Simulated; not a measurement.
Values are calculated unless marked as measured or tabulated.
All-electron atom: Bk LX in [Kr] 4d2 (the NIST ground configuration). Code: a radial shooting solver on a logarithmic mesh with Libxc functionals. Model: scalar-relativistic Kohn-Sham, LB94 model potential, spin-polarised, spherical densities, finite nucleus; open shells are filled with parallel spins first (spin-orbit coupling, left out, can overturn this in heavy ions); Fermi nuclear charge, rms radius 5.82 fm (estimated from 0.836 A^(1/3) + 0.57 fm).

Unscreened Slater integrals over Kohn-Sham orbitals (hartree). They are taken over the spin-up orbitals. Empty in this configuration: 5s.

integral     value
F0(4d,4d)   3.1700
F2(4d,4d)   1.6063
F4(4d,4d)   1.0961
F0(4d,4p)   3.1485
F2(4d,4p)   1.6010
G1(4d,4p)   1.9786
G3(4d,4p)   1.2721
F0(4d,4s)   3.2325
G2(4d,4s)   1.6030
F0(4d,3d)   4.0421
F2(4d,3d)   1.2375
F4(4d,3d)  0.62998
G0(4d,3d)  0.38759
G2(4d,3d)  0.50402
G4(4d,3d)  0.40021
F0(4d,5s)   2.2955
G2(4d,5s)  0.27380
F0(4p,4p)   3.1384
F2(4p,4p)   1.6235
F0(4p,4s)   3.2184
G1(4p,4s)   2.1412
F0(4p,3d)   3.9664
F2(4p,3d)   1.1654
G1(4p,3d)  0.37423
G3(4p,3d)  0.38186
F0(4p,5s)   2.2903
G1(4p,5s)  0.24783
F0(4s,4s)   3.3096
F0(4s,3d)   4.1239
G2(4s,3d)  0.41210
F0(4s,5s)   2.3190
G0(4s,5s)  0.18244
F0(3d,3d)   7.1445
F2(3d,3d)   3.6644
F4(3d,3d)   2.3635
F0(3d,5s)   2.6312
G2(3d,5s)  0.14289
F0(5s,5s)   1.9505

Derived for the open shells (J is the average intra-shell exchange parameter used in DFT+U). 4d: Racah B = F2/49 - 5 F4/441 = 0.02035 hartree, C = 35 F4/441 = 0.08699 hartree, C/B = 4.27, F4/F2 = 0.682, J = (F2 + F4)/14 = 0.1930 hartree.

The run behind this took 0.24 s on one thread (processor not recorded).
